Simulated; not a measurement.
`CCC(F)(F)F` + `[OH][InH2]` → `CC[O][InH2]` + `FC(F)F` at 700 K and 1 bar (substitution at a C–C bond).

Computed with an electronic-structure code on PBE0-D4/def2-TZVP structures; ΔE is electronic, products minus reactants. CCSD(T)/CBS adds triple-zeta CCSD(T) − MP2 to the extrapolated MP2 energy (def2 sets, frozen cores). This one scheme is used for every species. Elements past krypton have def2 core potentials. For In outer-core shells are correlated without core-valence functions, which leaves a few kJ/mol of doubt a bond. Each species was taken in one conformer, which may not be the lowest.

```json
{"species": "`CCC(F)(F)F`", "CCSD(T)/CBS energy (Eh)": "-416.56297", "H − E (kJ/mol)": "287.2", "S (J/(mol·K))": "438.4"}
{"species": "`[OH][InH2]`", "CCSD(T)/CBS energy (Eh)": "-266.78179", "H − E (kJ/mol)": "108.6", "S (J/(mol·K))": "338.8"}
{"species": "`CC[O][InH2]`", "CCSD(T)/CBS energy (Eh)": "-345.28422", "H − E (kJ/mol)": "289.5", "S (J/(mol·K))": "465.1"}
{"species": "`FC(F)F`", "CCSD(T)/CBS energy (Eh)": "-338.02896", "H − E (kJ/mol)": "105.5", "S (J/(mol·K))": "315.2"}
```

H − E and S are ideal-gas, rigid-rotor, harmonic terms from PBE0-D4/def2-TZVP, for one conformer and one mirror image of each species. 1 Eh = 2625.50 kJ/mol, R = 8.31446 J/(mol·K).

Question: By hand: ΔE, ΔH, ΔS and ΔG.

Answer: ΔE = (-345.28422) + (-338.02896) − (-416.56297) − (-266.78179) = 0.03158 Eh = 82.9 kJ/mol. Δ(H − E) = 289.5 + 105.5 − 287.2 − 108.6 = -0.8, so ΔH = 82.1 kJ/mol. ΔS = 465.1 + 315.2 − 438.4 − 338.8 = 3.1 J/(mol·K). ΔG = 82.1 − 700 × (3.1)/1000 = 79.9 kJ/mol.

Question: By hand: the equilibrium constant, and the temperature at which ΔG would vanish if ΔH and ΔS stayed fixed.

Answer: log₁₀ K = −ΔG/(RT ln 10) = -6.0. ΔG = 0 at ΔH/ΔS = 26484 K, far beyond where these terms or the molecules hold.

The number of gas molecules stays the same, so ΔS is small and ΔH decides. A doubt of 5 kJ/mol in ΔE shifts log₁₀ K by 0.4 here. Other conformers and mirror images would add mixing entropy, several J/(mol·K) or more a flexible species. Modes under 60 cm⁻¹, often nearly free rotors, make the harmonic entropy too high. These are equilibria of isolated gas molecules and say nothing of rates. Largest T1 diagnostic: 0.017 (customary marks: 0.02 for closed shells, 0.045 for open ones).

Wall-clock times of runs on species here (5 to 11 atoms): PBE0-D4/def2-TZVP relaxation (4 runs), 3.8 to 29 s each on 2 to 4 threads, plus one NVIDIA H100 GPU for one of the runs; PBE0-D4/def2-TZVP vibrational analysis (4 runs), 11 s to 5.3 min each on 2 to 4 threads, plus one NVIDIA H100 GPU for one of the runs. They ran on AMD EPYC 7R13 or Arm Neoverse V2 (where recorded). Some hosts and some GPUs were shared, so the times are rough. The program was a development build.
